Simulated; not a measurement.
The numbers below are computed, except where a source is named.
Pb2+, 80 electrons, occupied as [Hg] (the NIST ground configuration).

Level of theory: scalar-relativistic Kohn-Sham, SCAN, spin-polarised, spherical densities, finite nucleus; meta-GGA in the generalised Kohn-Sham scheme; Fermi nuclear charge, rms radius 5.5012 fm (a radial shooting solver on a logarithmic mesh with Libxc functionals).

Energy parts (eV):
total: -568133.27
kinetic: 641727.69
electron-nucleus: -1416761.55
Hartree: 217443.77
exchange-correlation: -10543.18

Orbitals (lengths in bohr, moments of r in powers of bohr):
\begin{tabular}{lrrr}
orbital & occ. & eigenvalue (eV) & <r^4> \\ \hline
1s & 2 & -88195.78 & 3.540e-07 \\
2s & 2 & -15819.35 & 0.00005101 \\
2p & 6 & -13571.70 & 0.00004238 \\
3s & 2 & -3823.831 & 0.001826 \\
3p & 6 & -3175.806 & 0.002042 \\
3d & 10 & -2512.373 & 0.001574 \\
4s & 2 & -885.5910 & 0.03982 \\
4p & 6 & -672.2672 & 0.05348 \\
4d & 10 & -424.0949 & 0.07222 \\
5s & 2 & -163.6816 & 0.9667 \\
4f & 14 & -151.2089 & 0.1194 \\
5p & 6 & -104.7731 & 1.722 \\
5d & 10 & -38.4004 & 6.383 \\
6s & 2 & -27.8984 & 40.79 \\
\end{tabular}

The highest occupied level is 6s at -27.898 eV. The density falls to 0.001 e/bohr^3 at r = 3.67 bohr. The electron density at the nucleus is 2.954e+06 e/bohr^3 (large components only).

Empty levels of this run are not shown, since the potential may be unsettled where no density lies.

Timing: the run behind this took 0.22 s of wall time on one thread (processor not recorded).
